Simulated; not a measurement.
Candidate structures and what became of them. Be(Me), drawn as [Be][CH3]. Multiplicity 2 throughout.

Atoms are numbered as in this geometry, which each start damages in one way:

```xyz
5

Be    -1.1769    -0.6956    -0.9283
C      0.0639     0.0385     0.0513
H      0.6443    -0.6880     0.6200
H     -0.3266     0.7422     0.7874
H      0.7953     0.6030    -0.5303
```
Charge 0, spin multiplicity 2.

Method: PBE/def2-TZVP, unrestricted.

```json
[
 {"": "A", "start": "all coordinates scaled by 0.88", "first stationary point": "minimum", "final structure": "same bonds", "point group": "C3v", "ΔE (kcal/mol)": "0.0"},
 {"": "B", "start": "bond C2-H4 stretched by 0.5 A", "first stationary point": "minimum", "final structure": "same bonds", "point group": "C3v", "ΔE (kcal/mol)": "0.0"},
 {"": "C", "start": "all coordinates scaled by 1.25", "first stationary point": "minimum", "final structure": "same bonds", "point group": "C3v", "ΔE (kcal/mol)": "0.0"},
 {"": "D", "start": "positions of Be1 and C2 exchanged", "first stationary point": "minimum", "final structure": "same bonds", "point group": "C3v", "ΔE (kcal/mol)": "0.0"},
 {"": "E", "start": "bond C2-H3 stretched by 1.4 A", "first stationary point": "minimum", "final structure": "same bonds", "point group": "C3v", "ΔE (kcal/mol)": "0.0"}
]
```

ΔE is the electronic energy of the final structure above the lowest one found. Bonds are judged by distance (1.2 times the sum of covalent radii, 1.32 for bridging hydrogen, 1.5 where pieces are held stiffly; atoms across a flat four-ring of two O, N, S or halogen bridges, and doubly bridged s-block atoms, are not joined). An optimiser finds the nearest stationary point, so a lower structure may exist.
